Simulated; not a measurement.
Several starts with the same atoms were relaxed. H6O2Si2, drawn as O[SiH2][SiH2]O. Multiplicity 1 throughout.

Each start was first relaxed at a cheaper level, as named. Atoms are numbered as in the pre-relaxed start A:

```xyz
10

O     -1.6035     1.0289    -1.0009
Si    -1.1666     0.1061     0.2996
Si     1.1655    -0.0991     0.3061
O      1.6070    -1.0515    -0.9714
H     -2.5399     1.1378    -1.1726
H     -1.8225    -1.2335     0.2552
H     -1.5874     0.7463     1.5827
H      1.5817    -0.7096     1.6050
H      1.8218     1.2392     0.2332
H      2.5439    -1.1644    -1.1371
```
Charge 0, spin multiplicity 1.

The numbers are results of frozen-core MP2/def2-TZVP, restricted, not measurements.

```csv
,start,first stationary point,final structure,"point group; torsions O1-Si2-Si3-O4, H5-O1-Si2-Si3, Si2-Si3-O4-H10 (°)",ΔE (kcal/mol)
A,flat 2D drawing with 0.05 A of noise; pre-relaxed with PBE0/def2-TZVP,minimum,same bonds,"C2; -69, 176, 176",0.0
B,force-field geometry of the drawing; pre-relaxed with PBE0/def2-TZVP,minimum,same bonds,"C1; -60, 47, -71",0.4
C,"torsions set: O1-Si2-Si3-O4 = 0 deg, H5-O1-Si2-Si3 = 0 deg, Si2-Si3-O4-H10 = 0 deg; pre-relaxed with PBE0/def2-TZVP",minimum,same bonds,"C2; 57, 52, 52",0.4
D,"torsions set: O1-Si2-Si3-O4 = 180 deg, H5-O1-Si2-Si3 = -60 deg, Si2-Si3-O4-H10 = -60 deg; pre-relaxed with PBE0/def2-TZVP",minimum,same bonds,"C2; 169, -56, -56",0.7
```

ΔE is the electronic energy of the final structure above the lowest one found. Bonds are judged by distance (1.2 times the sum of covalent radii, 1.32 for bridging hydrogen, 1.5 where pieces are held stiffly; atoms across a flat four-ring of two O, N, S or halogen bridges, and doubly bridged s-block atoms, are not joined). A few starts can't show that the lowest structure is among them.
